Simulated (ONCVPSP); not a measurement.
# U: variants of one ONCV potential

Base potential:

| Quantity | Value |
| --- | --- |
| Element | uranium |
| Generator | ONCVPSP 4.0.1 |
| Type | optimised norm-conserving Vanderbilt (ONCV) |
| Functional | PBE |
| Relativity | fully relativistic |
| Frozen core | [Xe] 4f14 5d10 |
| Valence charge | 14 |
| Reference configuration | 5f3 6s2 6p6 6d1 7s2 |
| Partial waves | 6s+7s: rc 2.55 bohr, ncon 5, nbas 8, qcut 5.7 1/bohr, 2 projectors; 6p: rc 2.00 bohr, ncon 3, nbas 7, qcut 3.8 1/bohr, 2 projectors, debl 0.8 Ha; 6d: rc 4.00 bohr, ncon 4, nbas 9, qcut 4.6 1/bohr, 3 projectors, debl 3.3 Ha; 5f: rc 1.75 bohr, ncon 4, nbas 9, qcut 10.8 1/bohr, 3 projectors, debl 0.6 Ha |
| Local potential | polynomial inside 1.65 bohr (lpopt 5, dvloc0 0 Ha) |
| Core correction | Teter function, fcfact 5.75, rcfact 1.35 |

Open shells are filled in proportion to 2j + 1.

Cutoffs, loose and tight: the cutoffs (Ha) at which the residual kinetic energy of the hardest occupied pseudo-wave falls to 1 and 0.1 mHa per electron. They do not see the model core or the augmentation charge, which bear on the density cutoff. Test errors are all-electron minus pseudo excitation energies from the reference, over the configurations 5f3 6s2 6p6 6d1 7s1; 5f3 6s2 6p6 6d1 7s0; 5f3 6s2 6p6 6d0 7s0; 5f3 6s1 6p6 6d1 7s2. A dash means not determined; rows that change the core or the reference have their own tests. The largest error is taken over the tests solved by every variant that gives reliable tests at all: 5f3 6s1 6p6 6d1 7s2; 5f3 6s2 6p6 6d1 7s0; 5f3 6s2 6p6 6d1 7s1.

```tsv
change	outcome	cutoff, loose	cutoff, tight	bound ghosts	GHOST(+) flags above zero	largest test error (meV)
base	generated	41 Ha	50 Ha	none	s, p3/2, d5/2, p1/2	-57
core correction Teter function, fcfact 1.3, rcfact 1.35	generated	41 Ha	50 Ha	none	s, p3/2, d5/2, p1/2	-45
core correction Teter function, fcfact 2.2, rcfact 1.35	generated	41 Ha	50 Ha	none	s, p3/2, d5/2, p1/2	-48
core correction Teter function, fcfact 3.4, rcfact 1.35	generated	41 Ha	50 Ha	none	s, p3/2, d5/2, p1/2	-51
core correction Teter function, fcfact 4, rcfact 1.35	generated	41 Ha	50 Ha	none	s, p3/2, d5/2, p1/2	-53
core correction Teter function, fcfact 5.2, rcfact 1.35	generated	41 Ha	50 Ha	none	s, p3/2, d5/2, p1/2	-56
core correction Teter function, fcfact 5.6, rcfact 1.35	generated	41 Ha	50 Ha	none	s, p3/2, d5/2, p1/2	-56
core correction Teter function, fcfact 6.6, rcfact 1.35	generated	41 Ha	50 Ha	none	s, p3/2, d5/2, p1/2	-59
core correction Teter function, fcfact 7.4, rcfact 1.35	generated	41 Ha	50 Ha	none	s, p3/2, d5/2, p1/2	-60
```

Reading the sweep of the fcfact (base included, trends over the rows without a ghost): The loose cutoff stays near 41 Ha.

Cost: 8 timed runs behind this took 14 to 15 s of wall time each (median 14 s), on one thread (processor not recorded).
